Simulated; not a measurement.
Bk3+, configuration [Rn] 5f6 7p2 (not the ground configuration). All-electron calculation, Dirac Kohn-Sham, exchange-only PBE, spin-unpolarised, spherical densities, point nucleus; open shells fill j = l - 1/2 first. Program: a radial shooting solver on a logarithmic mesh with Libxc functionals.

Spin-orbit splittings of the eigenvalues, e(l+1/2) - e(l-1/2), with zeta = 2 splitting/(2l+1) and mean radii in bohr:

2p: occ. 6; splitting (eV) 5002; zeta (eV) 3335; <r> j=l-1/2 0.04175; <r> j=l+1/2 0.05271
3p: occ. 6; splitting (eV) 1169; zeta (eV) 779.2; <r> j=l-1/2 0.1270; <r> j=l+1/2 0.1467
3d: occ. 10; splitting (eV) 229.3; zeta (eV) 91.72; <r> j=l-1/2 0.1261; <r> j=l+1/2 0.1317
4p: occ. 6; splitting (eV) 312.9; zeta (eV) 208.6; <r> j=l-1/2 0.2909; <r> j=l+1/2 0.3288
4d: occ. 10; splitting (eV) 56.34; zeta (eV) 22.54; <r> j=l-1/2 0.3234; <r> j=l+1/2 0.3344
4f: occ. 14; splitting (eV) 15.33; zeta (eV) 4.381; <r> j=l-1/2 0.3189; <r> j=l+1/2 0.3242
5p: occ. 6; splitting (eV) 79.08; zeta (eV) 52.72; <r> j=l-1/2 0.6209; <r> j=l+1/2 0.7001
5d: occ. 10; splitting (eV) 11.88; zeta (eV) 4.753; <r> j=l-1/2 0.7687; <r> j=l+1/2 0.7954
5f: occ. 6; splitting (eV) 1.762; zeta (eV) 0.5033; <r> j=l-1/2 1.078; <r> j=l+1/2 1.101
6p: occ. 6; splitting (eV) 14.58; zeta (eV) 9.721; <r> j=l-1/2 1.407; <r> j=l+1/2 1.614
6d: occ. 0; splitting (eV) 1.381; zeta (eV) 0.5524; <r> j=l-1/2 2.115; <r> j=l+1/2 2.196
7p: occ. 2; splitting (eV) 2.673; zeta (eV) 1.782; <r> j=l-1/2 3.261; <r> j=l+1/2 3.652

The calculation behind this needed 0.31 s of wall time on one thread of Arm Neoverse N1. The host was shared with other jobs.
